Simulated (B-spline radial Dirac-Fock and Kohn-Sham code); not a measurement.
## Ionisation of each subshell: Am⁷⁵⁺

System: americium as Am⁷⁵⁺ in the configuration [Ar] 3d2; nuclear rms radius 5.9048 fm (A = 243).

Calculated with a B-spline atomic structure program, using Dirac-Fock ΔSCF + Breit + QED. Electron correlation is not included. Energies are counted from the vacuum level.

All terms are in eV, carry their sign (relaxation lowers the binding energy) and add up to the binding energy; ⟨r⟩ is the mean radius of the orbital in the initial state.

```
subshell  −ε (Koopmans)  relaxation    Breit  self-energy  vacuum polarisation  binding energy  ⟨r⟩ (bohr)
      1s       132290.7      -45.88  -538.35      -390.06               102.01        131418.4       0.013
      2s        30188.7      -11.71   -68.20       -66.37                16.78         30059.2       0.053
   2p1/2        29384.3      -15.65  -110.00        -7.30                 2.27         29253.6       0.043
   2p3/2        24822.1      -11.42   -55.76        -6.59                -0.43         24747.9       0.053
      3s        11688.7       -1.59   -16.37       -17.39                 4.38         11657.8       0.134
   3p1/2        11355.5       -2.06   -26.56        -2.61                 0.70         11324.9       0.125
   3p3/2        10159.7       -1.45   -13.36        -2.23                -0.11         10142.5       0.141
      3d         9627.9       -1.96    -8.15         0.32                -0.13          9618.0       0.124
```

For the deepest level, K (1s), the Breit terms make up -0.410 % of the binding energy, QED -0.219 % and orbital relaxation -0.035 %.

Spin-orbit splittings: 2p 4505.8 eV, 3p 1182.4 eV.

Going to the tabulated ground configuration of the next ion removes an electron from M4,5 (3d), computed at 9618.0 eV. NIST lists 9770 ± 100 eV as the ionisation energy of this species (theoretical), +151.99 eV from the computed value. Where a p, d or f shell is open in either ion the computed value averages over both j values and all terms, while the table refers to the lowest levels; that difference holds spin-orbit splitting (largest in heavy or highly charged ions), term energies where several electrons share open shells, and correlation, and it can reach 10 % or more.
